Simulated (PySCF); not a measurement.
**What went wrong, or what changed?**

The sound run of Nd(CN)3 (singlet in the valence; each metal's 4f electrons, 3 of them, lie in its core potential, out of spins and levels) uses PySCF 2.14.0, RKS r2SCAN, Nd lcecp-1-SVP with ECP49, C def2-SVP, N def2-SVP; non-relativistic Hamiltonian with scalar-relativistic core potentials where named; density fitting; no spin-orbit coupling, grid (50, 194), threshold 1e-8 and 55 cycles at the relaxed geometry:
```xyz
7

Nd    0.0000    0.0000    0.0000
C     2.4171    0.0000    0.0000
N     3.5893    0.0001    0.0000
C    -1.2086    2.0933    0.0000
N    -1.7947    3.1084    0.0000
C    -1.2085   -2.0933    0.0000
N    -1.7946   -3.1084    0.0000
```
This run, with dm0 from free metal ions and neutral atoms, differs:

```python
mol = gto.M(atom='''
Nd    -0.00000     0.00000     0.00000
C      2.41714     0.00003    -0.00000
N      3.58929     0.00005    -0.00000
C     -1.20860     2.09329     0.00000
N     -1.79469     3.10839     0.00000
C     -1.20854    -2.09332    -0.00000
N     -0.24999    -0.43302    -0.00000''',
    basis={'Nd': 'lcecp-1-SVP', 'C': 'def2-SVP', 'N': 'def2-SVP'},
    ecp={'Nd': 'lcecp-1-SVP'},
    charge=0, spin=0)
mf = dft.RKS(mol, xc='R2SCAN')
mf.grids.atom_grid = (50, 194)  # f atoms: unpruned, at least (60, 302)
mf = mf.density_fit()  # fitting sets: Nd AutoAux, C def2-universal-JKFIT, N def2-universal-JKFIT
mf.conv_tol = 1e-08; mf.max_cycle = 90
mf.kernel(dm0)
```

Question: What was changed, and how did it end?

Answer: One atom was put far too close to the first. The SCF did not converge. The cycle limit differs too. These settings are unsound on purpose: the numbers aren't the compound's.
```
init E= -285.580669045426
cycle= 1 E= -283.107480715377  delta_E= 2.47  |g|= 1.92  |ddm|= 12.7
cycle= 2 E= -270.257949942365  delta_E= 12.8  |g|= 5.36  |ddm|= 14.7
cycle= 3 E= -281.84191226314  delta_E= -11.6  |g|= 2.55  |ddm|= 9.12
cycle= 4 E= -284.335418444249  delta_E= -2.49  |g|= 1.26  |ddm|= 4.21
cycle= 5 E= -281.998568776686  delta_E= 2.34  |g|= 2.54  |ddm|= 3.56
...
cycle= 87 E= -284.772841140586  delta_E= 0.000552  |g|= 0.064  |ddm|= 0.0829
cycle= 88 E= -284.772485758245  delta_E= 0.000355  |g|= 0.0653  |ddm|= 0.0548
cycle= 89 E= -284.770982927744  delta_E= 0.0015  |g|= 0.0709  |ddm|= 0.251
cycle= 90 E= -284.770525976101  delta_E= 0.000457  |g|= 0.0726  |ddm|= 0.0894
SCF not converged.
```

Run from Python with OMP_NUM_THREADS=2; the lines above give its settings.
It took 35 s on 2 threads of Arm Neoverse V2, with other jobs on the host.

No frequency check is given that shows the relaxed geometry to be a minimum. An lcecp potential fixes the number of 4f electrons, so in runs with it no electron can move into or out of that shell.
